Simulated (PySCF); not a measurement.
# Nuclear repulsion and electron count by hand

System: HNaO, charge +1, doublet, at a GFN2-xTB geometry (such geometries of metal compounds can be far from the true shape) (a state made from the parent by changing its charge; the spin is typed, not shown lowest). Level: B3LYP/cc-pVDZ (PySCF). Sums are taken with unrounded values, so a last digit can differ.

Coordinates (Å):

```
atom        x        y         z
----  -------  -------  --------
Na1   0.00000  0.00000  -0.98015
O2    0.00000  0.00000   1.08981
H3    0.00000  0.00000   2.06322
```

Q: Work out the nuclear repulsion energy and the numbers of alpha and beta electrons.

A: In atomic units each pair adds Z_i Z_j / r_ij, with r in bohr (1 bohr = 0.529177 Å).
| pair | r (Å) | r (bohr) | Z_i Z_j | term (Eh) |
|---|---|---|---|---|
| Na1-O2 | 2.0700 | 3.9117 | 88 | 22.4968 |
| Na1-H3 | 3.0434 | 5.7511 | 11 | 1.9127 |
| O2-H3 | 0.9734 | 1.8395 | 8 | 4.3491 |
The sum is 28.7585 Eh; PySCF gives 28.7585 Eh. The atomic numbers add up to 20, so at charge +1 there are 19 electrons; multiplicity 2 means 1 unpaired, so 10 alpha and 9 beta.
